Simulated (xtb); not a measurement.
C2H5S, doublet, at a GFN2-xTB geometry; GFN0-xTB with GBSA(methanol) (xtb).

The xtb input:
```
$ xtb mol.xyz --gfn 0 --uhf 1 --gbsa methanol --json

# file mol.xyz
8

C      1.61539525     0.63943463    -0.03512315
C      0.21878868     0.89346518     0.00021965
S     -0.81137019    -0.79030408     0.02102048
H     -1.99136572    -0.17871072    -0.04841009
H     -0.12927624     1.36835515     0.91318129
H     -0.17336809     1.36397293    -0.89715921
H      2.16151512     0.45934979     0.87196639
H      2.10931445     0.43449933    -0.96648507
```

The log (banner, timings and long lists left out):

```
   ID    Z sym.   atoms
    1    6 C      1, 2
    2   16 S      3
    3    1 H      4-8

           -------------------------------------------------
          |                Calculation Setup                |
           -------------------------------------------------

           -------------------------------------------------
          |                 G F N 0 - x T B                 |
           -------------------------------------------------

      * Solvation model:               GBSA
        Solvent                        methanol
        Parameter file                 internal GFN2-xTB/GBSA
        Dielectric constant                3.2700E+01
        Reference state                gsolv [1 M gas/solution]
        Free energy shift                  3.3569E-03 Eh       2.1065E+00 kcal/mol
        Temperature                        2.9815E+02 K
        Density                            7.9200E-01 kg/L
        Solvent mass                       3.2040E+01 g/mol
        Interaction kernel             Still
        Born radius scaling (c1)           1.6087E+00
        Born radii integrator          GBOBC
        Born offset                        5.6550E-04 a0       1.0686E-03 AA
        H-bond correction              true
        Ion screening                  false
        Surface tension                    1.0000E-05 Eh       1.5569E+01 dyn/cm
        Grid points                               230 per atom

          ...................................................
          :                      SETUP                      :
          :.................................................:
          :  # basis functions                  28          :
          :  # atomic orbitals                  27          :
          :  # shells                           17          :
          :  # electrons                        19          :
          :  electronic temp.          300.0000000     K    :
          :  accuracy                    1.0000000          :
          :  -> integral cutoff          0.2500000E+02      :
          :  -> integral neglect         0.1000000E-07      :
          ...................................................

         :::::::::::::::::::::::::::::::::::::::::::::::::::::
         ::                     SUMMARY                     ::
         :::::::::::::::::::::::::::::::::::::::::::::::::::::
         :: total energy             -10.194655811054 Eh    ::
         :: total w/o Gsasa/hb       -10.191015988125 Eh    ::
         :: gradient norm              0.010465913072 Eh/a0 ::
         :: HOMO-LUMO gap              3.564512331549 eV    ::
         ::.................................................::
         :: H0 energy                -10.295846637141 Eh    ::
         :: repulsion energy           0.121116262804 Eh    ::
         :: electrostat energy        -0.018442112185 Eh    ::
         :: -> Gsolv                   0.000000000000 Eh    ::
         ::    -> Gsasa               -0.006996752452 Eh    ::
         ::    -> Gshift               0.003356929523 Eh    ::
         :: dispersion energy         -0.001483324531 Eh    ::
         :: short-range corr.          0.000000000000 Eh    ::
         :: add. restraining           0.000000000000 Eh    ::
         :: total charge               0.000000000000 e     ::
         :::::::::::::::::::::::::::::::::::::::::::::::::::::

           -------------------------------------------------
          |                Property Printout                |
           -------------------------------------------------

    * Orbital Energies and Occupations

         #    Occupation            Energy/Eh            Energy/eV
      -------------------------------------------------------------
         1        2.0000           -0.7465907             -20.3158
         2        2.0000           -0.6303516             -17.1527
         3        2.0000           -0.6009828             -16.3536
         4        2.0000           -0.5594357             -15.2230
         5        2.0000           -0.5325514             -14.4915
         6        2.0000           -0.5067882             -13.7904
         7        2.0000           -0.5026064             -13.6766
         8        2.0000           -0.4815807             -13.1045
         9        2.0000           -0.4052331             -11.0270
        10        1.0000           -0.3636057              -9.8942 (HOMO)
        11                         -0.2326123              -6.3297 (LUMO)
        12                         -0.1588865              -4.3235
        13                         -0.1385662              -3.7706
        14                         -0.1109868              -3.0201
        15                         -0.1046293              -2.8471
        16                         -0.0779543              -2.1212
        17                         -0.0749427              -2.0393
        18                         -0.0283412              -0.7712
        19                         -0.0161349              -0.4391
        20                         -0.0012993              -0.0354
        21                          0.1245292               3.3886
       ...                                ...                  ...
        27                          0.7573298              20.6080
      -------------------------------------------------------------
                  HL-Gap            0.1309934 Eh            3.5645 eV
             Fermi-level            0.0000000 Eh            0.0000 eV

     #   Z          covCN         q      C6AA      α(0)
     1   6 C        2.852    -0.483    45.253    10.991
     2   6 C        3.766    -0.053    24.130     7.086
     3  16 S        1.878    -0.104   142.787    20.147
     4   1 H        0.923     0.061     2.189     2.314
     5   1 H        0.925     0.083     1.946     2.181
     6   1 H        0.925     0.083     1.950     2.184
     7   1 H        0.926     0.207     1.066     1.614
     8   1 H        0.926     0.207     1.066     1.614

 Mol. C6AA /au·bohr⁶  :        892.871645
 Mol. C8AA /au·bohr⁸  :      28227.613166
 Mol. α(0) /au        :         48.131262

Wiberg/Mayer (AO) data.
largest (>0.10) Wiberg bond orders for each atom

 ---------------------------------------------------------------------------
     #   Z sym  total        # sym  WBO       # sym  WBO       # sym  WBO
 ---------------------------------------------------------------------------
     1   6 C    3.414 --     2 C    1.245     7 H    0.985     8 H    0.985
                             3 S    0.183
     2   6 C    3.973 --     1 C    1.245     5 H    0.971     6 H    0.970
                             3 S    0.792
     3  16 S    1.973 --     4 H    0.976     2 C    0.792     1 C    0.183
     4   1 H    0.975 --     3 S    0.976
     5   1 H    0.993 --     2 C    0.971
     6   1 H    0.992 --     2 C    0.970
     7   1 H    0.988 --     1 C    0.985
     8   1 H    0.988 --     1 C    0.985
 ---------------------------------------------------------------------------

Topologies differ in total number of bonds
Writing topology from bond orders to xtbtopo.mol

 dipole moment from electron density (au)
     X       Y       Z
  -0.1728   0.7615  -0.0341  total (Debye):    1.987

           -------------------------------------------------
          | TOTAL ENERGY              -10.194655811054 Eh   |
          | GRADIENT NORM               0.010465913072 Eh/α |
          | HOMO-LUMO GAP               3.564512331549 eV   |
           -------------------------------------------------

normal termination of xtb
```
